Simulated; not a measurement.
Reactions of B2H4O2S (`OB(O)BS`).

Gas-phase electronic energies from the program, PBE0-D4/def2-TZVP geometries. CCSD(T)/CBS adds triple-zeta CCSD(T) − MP2 to the extrapolated MP2 energy (def2 sets, frozen cores). This one scheme is used for every species. DFT in def2-TZVPP. B3LYP here is the variant with VWN-RPA as its local correlation; programs differ in this. Elements past krypton have def2 core potentials. For Br, I outer-core shells are correlated without core-valence functions, which leaves a few kJ/mol of doubt a bond. Scalar relativity is left out up to krypton. Each species was taken in one conformer, which may not be the lowest.

| reaction | B2PLYP (kJ/mol) | B3LYP-D4 (kJ/mol) |
| --- | --- | --- |
| `OB(O)BS` + HBr → `OB(O)Br` + `BS` | -92 | -88 |
| `OB(O)BS` + `ClCI` → `SBCl` + `OB(O)CI` | -175 | -172 |
| `OB(O)BS` + `OB(O)O` → `OB(O)OB(O)O` + `BS` | -131 | -131 |
| `OB(O)BS` + `F[SiH2][S][AlH2]` → `[AlH2][S]BS` + `OB(O)[SiH2]F` | 27 | 24 |
| `OB(O)BS` + `O[Si](Cl)(Cl)Cl` → `OB(O)O[Si](Cl)(Cl)Cl` + `BS` | -141 | -144 |
| `OB(O)BS` + CH₃OH → `COBS` + `OBO` | -150 | -147 |
| `OB(O)BS` + H₂ → `BS` + `OBO` | -45 | -38 |
| `OB(O)BS` + `O[SiH2]F` → `F[SiH2]OBS` + `OBO` | -136 | -138 |
| `OB(O)BS` + CH₃SH → `CSBS` + `OBO` | -100 | -98 |
| `OB(O)BS` + `COC=O` → `O=CB(O)O` + `COBS` | -96 | -94 |

Q: Give the CCSD(T)/CBS values in the same order. (Best estimate.)

A: Computed: -89, -175, -128, 30, -139, -142, -37, -131, -97, -97 kJ/mol.

Largest T1 diagnostic: 0.015, for `COC=O`.

Wall times of runs on species here (2 to 11 atoms): PBE0-D4/def2-TZVPP single point (24 runs), 0.05 to 6 s each on 2 to 4 threads, plus one NVIDIA H100 GPU for one of the runs; PBE0-D4/def2-TZVP vibrational analysis (20 runs), 0.15 s to 3.9 min each on 2 to 4 threads. They ran on various AMD EPYC, Arm Neoverse and Intel Xeon processors (where recorded). Some hosts and some GPUs were shared with other jobs. The program was a development build.
